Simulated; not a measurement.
## Nudged elastic band run: CH4GeOS

Input:

```yaml
crystal:
  periodic: [false, false, false]
  atoms:
    - { symbol: O, position_ang: [-0.830739, 0.278319, -1.517085] }
    - { symbol: C, position_ang: [-0.463713, 0.5583, -0.21473] }
    - { symbol: S, position_ang: [-1.455057, -0.350757, 1.031118] }
    - { symbol: Ge, position_ang: [0.71431, -0.671869, 0.755062] }
    - { symbol: H, position_ang: [-0.191522, 0.704246, -2.100644] }
    - { symbol: H, position_ang: [-0.389822, 1.632501, 0.018589] }
    - { symbol: H, position_ang: [1.614084, -0.22948, 1.913259] }
    - { symbol: H, position_ang: [1.09456, -1.97836, 0.05853] }
basis:
  gaussian: { orbitals: def2-SVP }
hamiltonian:
  xc: pbe0
  dispersion: d4
neb:
  order_check: false
  images: 7
  f_tol: 0.03
  max_iterations: 60
  final_atoms:
    - { symbol: O, position_ang: [-0.31604765, 0.5566759, -1.94373301] }
    - { symbol: C, position_ang: [-0.33544951, 0.96942318, 0.6833745] }
    - { symbol: S, position_ang: [-1.21470021, -0.13534518, 1.60585904] }
    - { symbol: Ge, position_ang: [0.88952613, -0.59165754, 0.85672579] }
    - { symbol: H, position_ang: [-0.25129861, 1.26257281, -1.27408093] }
    - { symbol: H, position_ang: [-1.26851896, 0.42638987, -2.0109327] }
    - { symbol: H, position_ang: [1.77084139, -0.74548543, 2.10045011] }
    - { symbol: H, position_ang: [0.81774842, -1.7996736, -0.07356379] }
  initial_path:
    images:
      - { positions_ang: [[-0.830739, 0.278319, -1.517085], [-0.463713, 0.5583, -0.21473], [-1.455057, -0.350757, 1.031118], [0.71431, -0.671869, 0.755062], [-0.191522, 0.704246, -2.100644], [-0.389822, 1.632501, 0.018589], [1.614084, -0.22948, 1.913259], [1.09456, -1.97836, 0.05853]] }
      - { positions_ang: [[-0.77898337, 0.30814479, -1.46018791], [-0.41698994, 0.58972111, -0.15594664], [-1.4401448, -0.28762927, 1.06473083], [0.75412041, -0.68483932, 0.74644003], [-0.12202858, 0.71938519, -2.04448864], [-0.59290574, 1.54779763, -0.13606402], [1.65032962, -0.25979843, 1.9121598], [1.03870341, -1.98988169, 0.01745555]] }
      - { positions_ang: [[-0.72722775, 0.33797058, -1.40329083], [-0.37026687, 0.62114221, -0.09716327], [-1.42523259, -0.22450155, 1.09834365], [0.79393081, -0.69780965, 0.73781805], [-0.05253516, 0.73452438, -1.98833327], [-0.79598948, 1.46309426, -0.29071705], [1.68657523, -0.29011686, 1.91106061], [0.98284681, -2.00140338, -0.02361889]] }
      - { positions_ang: [[-0.67547212, 0.36779637, -1.34639374], [-0.32354381, 0.65256332, -0.03837991], [-1.41032039, -0.16137382, 1.13195648], [0.83374122, -0.71077997, 0.72919608], [0.01695826, 0.74966357, -1.93217791], [-0.99907322, 1.37839089, -0.44537007], [1.72282085, -0.32043529, 1.90996141], [0.92699022, -2.01292507, -0.06469334]] }
      - { positions_ang: [[-0.6237165, 0.39762216, -1.28949665], [-0.27682074, 0.68398442, 0.02040345], [-1.39540818, -0.09824609, 1.1655693], [0.87355162, -0.72375029, 0.7205741], [0.08645168, 0.76480276, -1.87602255], [-1.20215696, 1.29368753, -0.60002309], [1.75906646, -0.35075372, 1.90886222], [0.87113363, -2.02444676, -0.10576778]] }
      - { positions_ang: [[-0.54679928, 0.43738559, -1.45305574], [-0.29147794, 0.75534411, 0.18614622], [-1.35023119, -0.10752086, 1.27564174], [0.87754525, -0.6907271, 0.75461202], [0.0020141, 0.88924527, -1.72553714], [-1.21874746, 1.07686311, -0.95275049], [1.76201019, -0.44943665, 1.95675919], [0.85778733, -1.96825347, -0.09771678]] }
      - { positions_ang: [[-0.46988207, 0.47714903, -1.61661483], [-0.30613513, 0.8267038, 0.35188898], [-1.30505419, -0.11679563, 1.38571417], [0.88153888, -0.65770392, 0.78864994], [-0.08242347, 1.01368778, -1.57505174], [-1.23533796, 0.8600387, -1.3054779], [1.76495392, -0.54811958, 2.00465616], [0.84444102, -1.91206018, -0.08966579]] }
      - { positions_ang: [[-0.39296486, 0.51691246, -1.78017392], [-0.32079232, 0.89806349, 0.51763174], [-1.2598772, -0.12607041, 1.49578661], [0.88553251, -0.62468073, 0.82268787], [-0.16686104, 1.13813029, -1.42456634], [-1.25192846, 0.64321428, -1.6582053], [1.76789765, -0.64680251, 2.05255314], [0.83109472, -1.85586689, -0.08161479]] }
      - { positions_ang: [[-0.31604765, 0.5566759, -1.94373301], [-0.33544951, 0.96942318, 0.6833745], [-1.21470021, -0.13534518, 1.60585904], [0.88952613, -0.59165754, 0.85672579], [-0.25129861, 1.26257281, -1.27408093], [-1.26851896, 0.42638987, -2.0109327], [1.77084139, -0.74548543, 2.10045011], [0.81774842, -1.7996736, -0.07356379]] }
```

Run as:

```bash
$ dft run input.yaml --threads 2 --pin off --max-ram 3072MiB --backend cpu --events-out ev --progress --plain --runs-dir out
```

Output, in part (warnings, iteration lines, the closing report on the highest movable image, with atoms numbered from 0):

```
NEB end point (image 0): max|allowed force component| = 1.861e-2 eV/Å (the criterion of neb.relax_end_points is 1.000e-2)
NEB end point (image 8): max|allowed force component| = 1.389e-2 eV/Å (the criterion of neb.relax_end_points is 1.000e-2)
NEB iter   1: max|band force component| = 4.225e1 eV/Å  barrier→ = 8.6845 eV  barrier← = 6.1001 eV  Δτ_max = 0.1972 Å  (254 SCF iters)
NEB iter   2: max|band force component| = 3.428e0 eV/Å  barrier→ = 4.0867 eV  barrier← = 1.5024 eV  Δτ_max = 0.1970 Å  (240 SCF iters)
NEB iter   3: max|band force component| = 1.431e0 eV/Å  barrier→ = 4.2776 eV  barrier← = 1.6933 eV  Δτ_max = 0.1985 Å  (218 SCF iters)
NEB iter   4: max|band force component| = 1.535e0 eV/Å  barrier→ = 3.7620 eV  barrier← = 1.1777 eV  Δτ_max = 0.1019 Å  (225 SCF iters)
NEB iter   5: max|band force component| = 1.526e0 eV/Å  barrier→ = 3.3890 eV  barrier← = 0.8047 eV  Δτ_max = 0.0998 Å  (217 SCF iters)
NEB iter   6: max|band force component| = 1.913e0 eV/Å  barrier→ = 3.1984 eV  barrier← = 0.6141 eV  Δτ_max = 0.0508 Å  (223 SCF iters)
NEB iter   7: max|band force component| = 1.572e0 eV/Å  barrier→ = 3.2292 eV  barrier← = 0.6448 eV  Δτ_max = 0.0501 Å  (218 SCF iters)
NEB iter   8: max|band force component| = 7.344e-1 eV/Å  barrier→ = 3.2296 eV  barrier← = 0.6453 eV  Δτ_max = 0.1047 Å  (217 SCF iters)
NEB iter   9: max|band force component| = 5.531e-1 eV/Å  barrier→ = 3.2514 eV  barrier← = 0.6671 eV  CI = image 3  Δτ_max = 0.1004 Å  (226 SCF iters)
NEB iter  10: max|band force component| = 3.780e-1 eV/Å  barrier→ = 3.2545 eV  barrier← = 0.6701 eV  CI = image 3  Δτ_max = 0.1004 Å  (224 SCF iters)
NEB iter  11: max|band force component| = 5.141e-1 eV/Å  barrier→ = 3.2517 eV  barrier← = 0.6674 eV  CI = image 3  Δτ_max = 0.0499 Å  (225 SCF iters)
NEB iter  12: max|band force component| = 1.207e-1 eV/Å  barrier→ = 3.2494 eV  barrier← = 0.6650 eV  CI = image 3  Δτ_max = 0.0993 Å  (223 SCF iters)
NEB iter  13: max|band force component| = 1.278e-1 eV/Å  barrier→ = 3.2489 eV  barrier← = 0.6646 eV  CI = image 3  Δτ_max = 0.0348 Å  (213 SCF iters)
NEB iter  14: max|band force component| = 6.997e-2 eV/Å  barrier→ = 3.2485 eV  barrier← = 0.6641 eV  CI = image 3  Δτ_max = 0.0469 Å  (193 SCF iters)
NEB iter  15: max|band force component| = 5.939e-2 eV/Å  barrier→ = 3.2483 eV  barrier← = 0.6640 eV  CI = image 3  Δτ_max = 0.0388 Å  (208 SCF iters)
NEB iter  16: max|band force component| = 2.540e-2 eV/Å  barrier→ = 3.2483 eV  barrier← = 0.6639 eV  CI = image 3  Δτ_max = 0.0000 Å  (392 SCF iters)
Total energy: -70471.63147127 eV, -2589.7846891818 hartree
Atom 0 at    -0.881672     0.468419    -1.611056 Å, force     0.003884     0.002799    -0.003863 eV/Å
Atom 1 at    -0.427766     0.768884     0.315378 Å, force    -0.002106    -0.010818     0.007112 eV/Å
Atom 2 at    -1.359819    -0.292751     1.318816 Å, force     0.002045     0.002675    -0.000321 eV/Å
Atom 3 at     0.783527    -0.648356     0.810448 Å, force    -0.003671     0.002357    -0.006686 eV/Å
Atom 4 at    -0.011132     0.571725    -2.023846 Å, force    -0.002210    -0.004831    -0.004896 eV/Å
Atom 5 at    -0.790053     1.347367    -0.698344 Å, force     0.000287     0.005372     0.003912 eV/Å
Atom 6 at     1.751902    -0.457629     1.974431 Å, force     0.001217     0.001182     0.002758 eV/Å
Atom 7 at     1.027114    -1.814759    -0.141728 Å, force     0.000553     0.001264     0.001985 eV/Å
Dipole moment:     0.669015    -0.187191     0.122291 e Å
```

The run converged. The profile has 2 maxima (images 3, 6) with wells between them (image 5): this band takes more than one step, which may be the mechanism or a detour left from its start path. Neighbouring images differ by up to 1.7 eV, so the band resolves the path poorly. A vibrational analysis at the climbing image gives one clearly imaginary mode, 1282i cm⁻¹: a first-order saddle point. The orbitals stay closed-shell, which can raise the energy where a bond breaks towards radicals; this wasn't checked here.

Final band (atoms are numbered from 1 in the order of the input):

```csv
image,path coordinate (Å),energy (eV),O1–C2 (Å),C2–H6 (Å),O1–H6 (Å)
0,0.00,0.00,1.38,1.10,2.09
1,0.48,0.15,1.40,1.09,2.01
2,0.97,1.89,1.63,1.08,1.63
3,1.45,3.25,2.00,1.22,1.27
4,2.02,2.70,2.42,1.73,0.99
5,2.59,2.62,2.70,2.01,0.97
6,3.16,2.64,2.73,2.29,0.97
7,3.73,2.62,2.70,2.62,0.96
8,4.30,2.58,2.66,2.90,0.96
```

The run took 3.8 min on 2 threads of Arm Neoverse V2, with other jobs on the host, peak memory 0.23 GiB.
